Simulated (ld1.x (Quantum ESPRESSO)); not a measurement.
# Plane-wave convergence, TM potential for magnesium

- Element: magnesium
- Generator: ld1.x (Quantum ESPRESSO) 7.5
- Type: norm-conserving Troullier–Martins (Kleinman–Bylander form)
- Functional: Wu–Cohen
- Relativity: scalar-relativistic
- Frozen core: [Ne]
- Valence charge: 2
- Reference configuration: 3s1.75 3p0 (charge +0.25)
- Partial waves: 3s (bound): rc 2.65 bohr; 3p (bound, empty): rc 3.60 bohr
- Local potential: all-electron potential smoothed inside 2.60 bohr (lloc = -1)
- Core correction: Bessel-smoothed model core, default radius (core density twice the valence density)

The pseudo-atom Hamiltonian at the reference potential is diagonalised in spherical Bessel functions j_l(qr) that vanish at 20 bohr, with q² up to the cutoff. All-electron valence levels (Ry): 3s -0.4593, 3p -0.1921.

**Question.** How do the lowest levels (Ry) of each channel move with the cutoff, and are there ghosts?

**Answer.**

```json
{"cutoff (Ry)": "8", "s #1": "-0.4583", "p #1": "-0.1921", "d #1": "0.0053", "d #2": "0.0856", "f #1": "0.0709", "f #2": "0.1860", "Σ f·Δε (mRy)": "1.7"}
{"cutoff (Ry)": "10", "s #1": "-0.4583", "p #1": "-0.1921", "d #1": "0.0053", "d #2": "0.0856", "f #1": "0.0709", "f #2": "0.1860", "Σ f·Δε (mRy)": "1.6"}
{"cutoff (Ry)": "12", "s #1": "-0.4585", "p #1": "-0.1921", "d #1": "0.0053", "d #2": "0.0856", "f #1": "0.0709", "f #2": "0.1860", "Σ f·Δε (mRy)": "1.4"}
{"cutoff (Ry)": "15", "s #1": "-0.4588", "p #1": "-0.1921", "d #1": "0.0053", "d #2": "0.0856", "f #1": "0.0709", "f #2": "0.1860", "Σ f·Δε (mRy)": "0.9"}
{"cutoff (Ry)": "18", "s #1": "-0.4591", "p #1": "-0.1921", "d #1": "0.0053", "d #2": "0.0856", "f #1": "0.0709", "f #2": "0.1860", "Σ f·Δε (mRy)": "0.2"}
{"cutoff (Ry)": "21", "s #1": "-0.4592", "p #1": "-0.1921", "d #1": "0.0053", "d #2": "0.0856", "f #1": "0.0709", "f #2": "0.1860", "Σ f·Δε (mRy)": "0.1"}
{"cutoff (Ry)": "400", "s #1": "-0.4593", "p #1": "-0.1921", "d #1": "0.0053", "d #2": "0.0856", "f #1": "0.0709", "f #2": "0.1860", "Σ f·Δε (mRy)": "0.0"}
```

Result: no extra level below or beside the all-electron valence levels (s, p, d, f tested); 10 mRy is reached at 6 Ry and 1 mRy at 15 Ry.

Run time: the run behind this took 0.7 s (wall time) on one thread (processor not recorded).
